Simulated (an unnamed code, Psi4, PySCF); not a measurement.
C₆H₇O, charge +1, singlet, at a GFN2-xTB geometry, atoms displaced at random by about 0.08 Å a coordinate. Base run: HF/STO-3G, gradient run with PySCF.

The PySCF input:
```python
from pyscf import gto, scf

mol = gto.M(
    atom='''
O     2.302670   -0.186518    0.354598
C     0.801608   -0.189035    0.221468
C     0.252971    1.063969   -0.136119
C    -1.105434    1.362412   -0.118307
C    -1.827852    0.261070   -0.205080
C    -1.327963   -1.009140    0.053284
C     0.082949   -1.222645    0.117386
H     2.667719   -0.990606    0.088138
H     2.617222    0.561236   -0.155499
H     1.045677    1.998867   -0.068490
H    -1.666962    2.264149   -0.220216
H    -3.192482    0.322606   -0.380736
H    -1.943975   -1.900509    0.084132
H     0.500142   -2.156713    0.375405
''',
    basis='sto-3g',
    charge=1,
    spin=0,
    verbose=3,
)

mf = scf.RHF(mol)
mf.kernel()
g = mf.nuc_grad_method()
grad = g.kernel()
```

Programs used: unnamed code, Psi4, PySCF; a row that names a program was run with it.

The coordinate followed is x of atom 8.

Variants of this job, named by their change:

```csv
change,dE/dx (Eh/bohr),net force (Eh/bohr)
base,-0.048917,0.000000
finite difference step (bohr) = 1e-4; conv_tol = 1e-11,-0.048917,-
density fitting = on; auxbasis_response = off,-0.048935,0.002238
finite difference step (bohr) = 0.01; conv_tol = 1e-11,-0.048912,-
code = unnamed,-0.048917,0.000000
density fitting = on,-0.048921,0.000000
code = psi4,-0.048921,0.000000
conv_tol = 1e-11,-0.048917,0.000000
conv_tol = 1e-6,-0.048916,0.000000
finite difference step (bohr) = 0.2; conv_tol = 1e-11,-0.046971,-
finite difference step (bohr) = 1e-3; conv_tol = 1e-11,-0.048917,-
finite difference step (bohr) = 0.05; conv_tol = 1e-11,-0.048794,-
```

The net force is zero for an exact gradient.
